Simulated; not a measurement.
Relaxation path of arsine (multiplicity 3; pre-relaxed with PBE0/def2-TZVP). Calculation: frozen-core CCSD(T)/def2-TZVP, unrestricted as run.

```xyz
4

As    -0.4831    -0.6081     0.1177
H     -0.2153    -2.1063     0.2363
H     -0.3085     3.0521    -0.2805
H      1.0069    -0.3376    -0.0735
```
Charge 0, spin multiplicity 3.

Energy above the end point at the optimiser's evaluations (trial steps that it rejected included):

(evaluation, kcal/mol): (1, 0.03); (2, 0.03); (3, 0.02); (4, 0.02); (5, 0.00); (6, 0.09); (7, 0.00); (8, 0.01); (9, 0.00); (10, 0.00); (11, 0.00)

Distances along the way (Å):

| evaluation | H3–H4 | As1–H3 |
|---|---|---|
| 1 | 3.64 | 3.69 |
| 3 | 3.64 | 3.69 |
| 5 | 3.80 | 3.94 |
| 7 | 3.85 | 4.02 |
| 9 | 3.88 | 4.07 |
| 11 | 3.92 | 4.13 |

Outcome: it ends as separated AsH2 + H (closest contact H3···H4 3.9 Å); shallow minimum of a very loose contact (lowest mode 25 cm⁻¹) (Cs). Which piece holds the spin is not read from the run. Distances between the pieces and their soft modes are only loosely converged. At this level the state lies 76.8 kcal/mol above the end found at multiplicity 1. <S²> of the reference = 2.02.
